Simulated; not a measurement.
Reaction (redistribution): `CC[N]([AlH2])[SiH3]` + `C[N]([SiH3])[ZnH]` → `[SiH3][N]([SiH3])[ZnH]` + `CC[N](C)[AlH2]`

Computed with an electronic-structure code on PBE0-D4/def2-TZVP structures; ΔE is electronic, products minus reactants. CBS: MP2 limit from def2 TZ/QZ plus the TZ coupled-cluster correction, frozen cores. Functionals use def2-TZVPP. B3LYP here is the variant with VWN-RPA as its local correlation; programs differ in this. Scalar relativity is left out up to krypton. Each species was taken in one conformer, which may not be the lowest.

Is it downhill or uphill in electronic energy at CCSD(T)/CBS, and by how much? (An estimate is asked.)

The calculation gave: Downhill: ΔE = -33.3 kJ/mol.

What do these levels give: PBE-D4, BLYP-D4, PBE0-D4, B3LYP-D4, ωB97M-V, B3LYP, BHLYP, RPA@PBE/def2-TZVPP, MP2/def2-SVP, CCSD(T)/def2-TZVPP, HF/def2-QZVPP, SCS-MP2/def2-QZVPP? (An estimate is asked.)

Computed: PBE-D4 -29.9, BLYP-D4 -26.9, PBE0-D4 -32.4, B3LYP-D4 -29.6, ωB97M-V -31.7, B3LYP -30.1, BHLYP -33.1, RPA@PBE/def2-TZVPP -31.5, MP2/def2-SVP -34.7, CCSD(T)/def2-TZVPP -33.0, HF/def2-QZVPP -35.3, SCS-MP2/def2-QZVPP -32.5 kJ/mol.

What do rigid-rotor, harmonic-oscillator terms from PBE0-D4/def2-TZVP frequencies (298.15 K, 1 bar) make of the CCSD(T)/CBS value? (Estimate.)

Computed: ΔZPE = +1.8 kJ/mol, ΔH = -32.3 kJ/mol, ΔS = -15 J/(mol·K), ΔG = -27.8 kJ/mol. Modes under 50 cm⁻¹ make the entropy rough.

Largest T1 diagnostic among the species: 0.015.

From BLYP to BHLYP (50 % exact exchange), in def2-TZVPP and without D4, ΔE moves by −5.6 kJ/mol. Leaving LDA and LC-ωPBE aside and taking each functional with its dispersion term where it has one, the values, not all of them listed here, spread over 8.1 kJ/mol, from r2SCAN0-D4 to BLYP-D4. LDA lies −3.2 kJ/mol from PBE without D4.

Wall-clock times of runs on species here (11 to 15 atoms): BLYP-D4/def2-TZVPP single point (4 runs), 1.2 to 3.1 s each; LC-wPBE/def2-TZVPP single point (3 runs), 1.9 to 4.5 s each; r2SCAN0-D4/def2-TZVPP single point (4 runs), 2.9 to 8.5 s each; B97M-V/def2-TZVPP single point (4 runs), 4 to 15 s each; MP2/def2-QZVPP single point (2 runs), 25 to 57 s each; CCSD(T)/def2-TZVPP single point (2 runs), 8.3 to 19 min each. They ran on 4 threads of various Arm Neoverse and Intel Xeon processors (where recorded). Some hosts were shared, so the times are rough. The program was a development build.
